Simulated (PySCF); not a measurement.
Intended: Cl4Se (SMILES Cl[Se](Cl)(Cl)Cl), singlet, at a GFN2-xTB geometry, HF/3-21G (PySCF).

Here is a job for PySCF.
```python
from pyscf import gto, scf

mol = gto.M(
    atom='''
Se   -0.00300693    0.00470149    0.44248318
Cl    1.06172155   -1.32656609   -0.82096840
Cl    1,81230429    1.45883554    0.39654014
Cl   -1.05027581    1.30867012   -0.86332068
Cl   -1.81773616   -1.45034255    0.40278258
''',
    basis='3-21g',
    charge=0,
    spin=0,
    verbose=4,
)

mf = scf.RHF(mol)
mf.kernel()
```

Output, abridged:

```
cycle= 30 E= -4184.52294493625  delta_E= 0.493  |g|=    2  |ddm|= 1.04
  HOMO = 0.196146887107174  LUMO = 0.231938340898733  gap/eV = 0.97394
cycle= 31 E= -4184.71411668612  delta_E= -0.191  |g|= 1.91  |ddm|= 0.263
  HOMO = 0.152591427628331  LUMO = 0.198888813375645  gap/eV = 1.25982
cycle= 32 E= -4184.7090378675  delta_E= 0.00508  |g|=  1.9  |ddm|= 0.216
  HOMO = -0.00257434985725191  LUMO = 0.0563599131087986  gap/eV = 1.60368
cycle= 33 E= -4184.78294076112  delta_E= -0.0739  |g|= 1.81  |ddm|= 0.439
  HOMO = -0.113503308147569  LUMO = -0.0804184397867005  gap/eV = 0.90029
cycle= 34 E= -4216.36111156372  delta_E= -31.6  |g|= 1.47  |ddm|= 16.7
  HOMO = -0.173326845533816  LUMO = 0.0556151147964701  gap/eV = 6.22983
cycle= 35 E= -4216.71421439632  delta_E= -0.353  |g|=  1.2  |ddm|= 0.868
  HOMO = -0.415364923958622  LUMO = -0.0286889079361994  gap/eV = 10.52199
cycle= 36 E= -4217.15795552829  delta_E= -0.444  |g|=  0.6  |ddm|= 1.42

WARN: HOMO -0.201331998320215 == LUMO -0.201331998320212

cycle= 37 E= -4216.82259861458  delta_E= 0.335  |g|= 0.754  |ddm|= 3.53
  HOMO = -0.24557318912404  LUMO = -0.202535410545235  gap/eV = 1.17112
cycle= 38 E= -4217.28000479723  delta_E= -0.457  |g|= 0.221  |ddm|= 3.38
  HOMO = -0.206236320158975  LUMO = -0.180445631982914  gap/eV = 0.70180
cycle= 39 E= -4216.84888867133  delta_E= 0.431  |g|= 0.712  |ddm|= 3.36
  HOMO = -0.239485088688249  LUMO = -0.170850326090238  gap/eV = 1.86765
cycle= 40 E= -4216.86411057355  delta_E= -0.0152  |g|= 0.68  |ddm|= 0.195
  HOMO = -0.238696950433891  LUMO = -0.185201812065825  gap/eV = 1.45568
cycle= 41 E= -4216.87742728017  delta_E= -0.0133  |g|= 0.646  |ddm|= 0.559
  HOMO = -0.231606374032679  LUMO = -0.200979098283637  gap/eV = 0.83341
cycle= 42 E= -4216.89082278582  delta_E= -0.0134  |g|= 0.623  |ddm|= 0.73
  HOMO = -0.318540258967484  LUMO = -0.162252962212607  gap/eV = 4.25279
cycle= 43 E= -4217.22608349557  delta_E= -0.335  |g|= 0.446  |ddm|= 3.37
  HOMO = -0.263975857305075  LUMO = -0.193327651079025  gap/eV = 1.92244
cycle= 44 E= -4217.25845459752  delta_E= -0.0324  |g|= 0.329  |ddm|= 0.22
  HOMO = -0.20614749150707  LUMO = -0.125944496402509  gap/eV = 2.18243
cycle= 45 E= -4207.37384733018  delta_E= 9.88  |g|= 1.67  |ddm|= 7.93
  HOMO = -0.207366411307063  LUMO = -0.124021729283717  gap/eV = 2.26792
cycle= 46 E= -4207.3735234557  delta_E= 0.000324  |g|= 1.67  |ddm|= 0.0105
  HOMO = -0.204993892587368  LUMO = -0.127893899435409  gap/eV = 2.09800
cycle= 47 E= -4207.37545979949  delta_E= -0.00194  |g|= 1.67  |ddm|= 0.0114
  HOMO = -0.228438224736735  LUMO = -0.098917047778831  gap/eV = 3.52445
cycle= 48 E= -4207.34327253732  delta_E= 0.0322  |g|=  1.7  |ddm|= 0.114
  HOMO = -0.213751373063173  LUMO = -0.111416999366579  gap/eV = 2.78466
cycle= 49 E= -4207.36046166418  delta_E= -0.0172  |g|= 1.68  |ddm|= 0.0573
  HOMO = -0.213343621958964  LUMO = -0.113029945056234  gap/eV = 2.72967
cycle= 50 E= -4207.36201007462  delta_E= -0.00155  |g|= 1.68  |ddm|= 0.0144
SCF not converged.
SCF energy = -4207.36201007462
```

Problem. Why isn't this the intended calculation, and what should change?

Solution. A coordinate of atom 3 has a decimal comma. The run doesn't converge: `SCF not converged.`. Mend: use a decimal point.
```diff
     atom='''
-Se   -0.00300693    0.00470149    0.44248318
-Cl    1.06172155   -1.32656609   -0.82096840
-Cl    1,81230429    1.45883554    0.39654014
-Cl   -1.05027581    1.30867012   -0.86332068
-Cl   -1.81773616   -1.45034255    0.40278258
+Se   -0.003007    0.004701    0.442483
+Cl    1.061722   -1.326566   -0.820968
+Cl    1.812304    1.458836    0.396540
+Cl   -1.050276    1.308670   -0.863321
+Cl   -1.817736   -1.450343    0.402783
 ''',
```
The mended run converges to -4217.53148 Eh.
